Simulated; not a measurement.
Question: Md3+, configuration [Rn] 5f12. All-electron calculation, scalar-relativistic Kohn-Sham, PBE, spin-unpolarised, spherical densities, finite nucleus; Fermi nuclear charge, rms radius 5.89 fm (estimated from 0.836 A^(1/3) + 0.57 fm). Program: a radial shooting solver on a logarithmic mesh with Libxc functionals. Some entries of the table are withheld. Estimate them.

orbital  occ.  eigenvalue (hartree)  <r> (bohr)
1s          2             -5374.257     0.01181
2s          2             -1043.716     0.04950
2p          6             -835.2580     0.04751
3s          2             -271.9375      0.1281
3p          6             -215.2701         (1)
3d         10             -173.0122      0.1231
4s          2             -73.66830      0.2748
4p          6             -55.23054         (2)
4d         10             -39.12570         (3)
4f         14             -22.94439      0.2995
5s          2             -17.83244      0.5560
5p          6             -11.89960         (4)
5d         10              -6.35504      0.7280
6s          2              -3.36739       1.215
6p          6              -1.97944       1.527
5f         12              -1.31564       1.032

Answer: 
(1) 3p <r> (bohr): 0.1346
(2) 4p <r> (bohr): 0.3003
(3) 4d <r> (bohr): 0.3102
(4) 5p <r> (bohr): 0.6317

The calculation behind this took 0.18 s of wall time on one thread (processor not recorded).
